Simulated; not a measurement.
Results of a calculation; reference values are marked as such.
Bk IX, 89 electrons, occupied as [Hg] 5f4 6p5 (not the ground configuration). Code: a radial shooting solver on a logarithmic mesh with Libxc functionals. Model: scalar-relativistic Kohn-Sham, LDA (Slater exchange, Perdew-Wang correlation), spin-polarised, spherical densities, finite nucleus; open shells are filled with parallel spins first (spin-orbit coupling, left out, can overturn this in heavy ions); Fermi nuclear charge, rms radius 5.82 fm (estimated from 0.836 A^(1/3) + 0.57 fm).

Radial electron density D(r) = 4 pi r^2 rho(r):

```
   r/bohr * D(r) (the largest magnitude, 194, reaches the edge; | marks zero)
  0.00092 |      *
 0.001063 |        *
 0.001227 |          *
 0.001417 |            *
 0.001637 |              *
  0.00189 |                *
 0.002183 |                   *
 0.002521 |                      *
 0.002911 |                         *
 0.003362 |                            *
 0.003883 |                               *
 0.004485 |                                  *
 0.005179 |                                    *
 0.005981 |                                      *
 0.006908 |                                       *
 0.007978 |                                       *
 0.009213 |                                       *
  0.01064 |                                      *
  0.01229 |                                    *
  0.01419 |                                   *
  0.01639 |                                  *
  0.01893 |                                    *
  0.02186 |                                       *
  0.02525 |                                           *
  0.02916 |                                                *
  0.03367 |                                                    *
  0.03889 |                                                      *
  0.04491 |                                                     *
  0.05145 |                                                 *
  0.05942 |                                             *
  0.06862 |                                           *
  0.07925 |                                            *
  0.09153 |                                                 *
   0.1057 |                                                    *
   0.1221 |                                                   *
    0.141 |                                             *
   0.1628 |                                     *
    0.188 |                                 *
   0.2172 |                                  *
   0.2508 |                                      *
   0.2896 |                                      *
   0.3345 |                               *
   0.3863 |                      *
   0.4461 |                *
   0.5152 |             *
    0.595 |            *
   0.6872 |           *
   0.7936 |         *
   0.9166 |      *
    1.059 |    *
    1.222 |   *
    1.412 |  *
     1.63 | *
    1.883 |*
    2.175 *
    2.511 *
      2.9 *
     3.35 *
    3.869 *
```

D(r) has 4 maxima, at r = 0.00773, 0.0392, 0.110, 0.267 bohr, and minima at 0.0159, 0.0692, 0.193 bohr, inside which lie 1.82, 10.77, 30.16 electrons.

Run time: the run behind this took 0.24 s (wall time) on one thread (processor not recorded).
